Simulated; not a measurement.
Program: an electronic-structure code. Geometries: PBE0-D4/def2-TZVP. ΔE: electronic, gas phase. CCSD(T)/CBS adds triple-zeta CCSD(T) − MP2 to the extrapolated MP2 energy (def2 sets, frozen cores). DFT in def2-TZVPP. Scalar relativity is left out up to krypton. One conformer a species, not always the lowest.

Reaction (ligand exchange at the Si–S bond): `OBS[SiH3]` + `[OH][Zn][O][SiH3]` → `[SiH3][O][Zn][O][SiH3]` + `OBS`

| level | ΔE (kJ/mol) |
| --- | --- |
| revPBE-D4 | -33.8 |
| PBE0-D4 | -43.8 |
| ωB97X-V | -56.9 |
| PBE | -36.9 |
| RPA@PBE/def2-TZVPP | -63.1 |
| CCSD/def2-TZVPP | -64.8 |
| HF/def2-QZVPP | -89.2 |
| MP2/def2-QZVPP | -54.7 |

**Question.** What does CCSD(T)/CBS give? (An estimate is asked.)

**Answer.** The calculation gave: -55.5 kJ/mol. The listed levels differ from it by 21.7, 11.7, -1.4, 18.6, -7.6, -9.3, -33.7, 0.8 kJ/mol.

Largest T1 diagnostic among the species: 0.016.

At CCSD(T), def2-SVP lies −21.5 kJ/mol from the extrapolated value and def2-TZVPP −4.0 kJ/mol. Leaving LDA and LC-ωPBE aside and taking each functional with its dispersion term where it has one, the values, not all of them listed here, spread over 32.5 kJ/mol, from BHLYP-D4 to revPBE-D4. The D4 term adds +4.3 kJ/mol with B3LYP and +2.2 kJ/mol with PBE0; it sums over pairs of atoms, weighted by their polarisabilities, and B3LYP, whose exchange is more repulsive, gets the larger term.

B3LYP here is the variant with VWN-RPA as its local correlation; programs differ in this.

Wall times of runs on species here (6 to 11 atoms): CCSD(T)/def2-SVP single point (2 runs), 0.5 to 2.6 s each on 2 threads; PBE0-D4/def2-TZVP vibrational analysis (4 runs), 20 s to 2.7 min each on 2 to 4 threads, plus one NVIDIA H100 GPU for one of the runs. They ran on AMD EPYC 7R13 or Arm Neoverse V2 (where recorded). Some hosts and some GPUs were shared, so the times are rough. The program was a development build.
